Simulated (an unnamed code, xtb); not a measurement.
**Relative energy of two isomers of CHBFO**

Structure a is `FB1[CH]O1`, a doublet and structure b is `O=B[CH]F`, a doublet. Both are isolated molecules in the gas phase, relaxed with r2SCAN-D4/def2-SVP; the shapes shown needn't be the lowest conformers.

a (Å):

```xyz
5

C     0.8038   -0.3980    0.7784
B    -0.4161   -0.5780    0.0257
F    -1.5635   -1.0733   -0.3485
O     0.4358    0.4118   -0.3978
H     1.5964   -0.0952    1.4560
```

b (Å):

```xyz
5

C     0.5627    0.8305   -1.0631
B     1.7120    0.8272   -0.0846
F     0.6249    0.0716   -2.1539
O     2.6145    0.8518    0.7249
H    -0.3599    1.4137   -0.9736
```

Energies in hartree; the thermal terms are from r2SCAN-D4/def2-SVP harmonic frequencies (ideal gas, rigid rotor, one conformer each, 298.15 K, 1 atm) and include the zero-point energy:

```
                              a           b
E, CCSD(T)/def2-SVP  −237.825241  −237.831023
    E, MP2/def2-SVP  −237.791864  −237.796924
  E, MP2/def2-TZVPP  −238.234053  −238.235091
  zero-point energy     0.022487     0.023570
       H(298 K) − E     0.027654     0.028733
       G(298 K) − E    −0.004375    −0.003385
```

Task: Correct the CCSD(T) difference for the basis set by the MP2 change, then work out ΔE, ΔE₀, ΔH and ΔG for a → b in kJ/mol (1 Eh = 2625.50 kJ/mol) and the equilibrium ratio [b]/[a].

Result: 1. Differences b − a: CCSD(T) −0.005782, MP2 in the small set −0.005060, MP2 in the large set −0.001038 Eh.
2. ΔE = −0.005782 + (−0.001038 − (−0.005060)) = −0.001760 Eh = −4.62 kJ/mol.
3. ΔE₀ = ΔE + ΔZPE = −0.001760 + (+0.001083) Eh = −1.78 kJ/mol.
4. ΔH = ΔE + (+0.001079) Eh = −1.79 kJ/mol.
5. ΔG = ΔE + (+0.000990) Eh = −2.02 kJ/mol, so ΔS = (ΔH − ΔG)/T = +0.8 J/(mol K).
6. kT = 0.9442 mEh, so K = [b]/[a] = exp(−ΔG/kT) = exp(+0.82) ≈ 2.3.

The two are too close for this level to say which is favoured. An error of 4 kJ/mol in ΔG would change K by a factor of 5. Mirror images and further conformers aren't counted.

As drawn, b has 1 B=O, 1 C–F in place of 1 B–F, 1 C–O, 1 B–O. Structure a has a 3-membered ring, b no ring.

Other levels gave ΔE = −69.3 (GFN2-xTB); −44.7 (HF/STO-3G, GFN2-xTB geometries); −3.6 (r2SCAN-D4/def2-SVP//GFN2-xTB); −3.4 (r2SCAN-D4/def2-SVP); −19.9 (HF/def2-SVP); −13.3 (MP2/def2-SVP); −15.2 (CCSD(T)/def2-SVP) kJ/mol. Open shells are spin-unrestricted. The correlated steps freeze 4 core orbitals. Programs: unnamed code, xtb 6.7.1.

Wall-clock times with 5 atoms in the input: unnamed code (12 runs), 0.68 s to 3.8 min each. They ran on one thread of AMD EPYC (Zen 3). Each time covers all that its run computed. The hosts were shared, and the unnamed code was a development build.
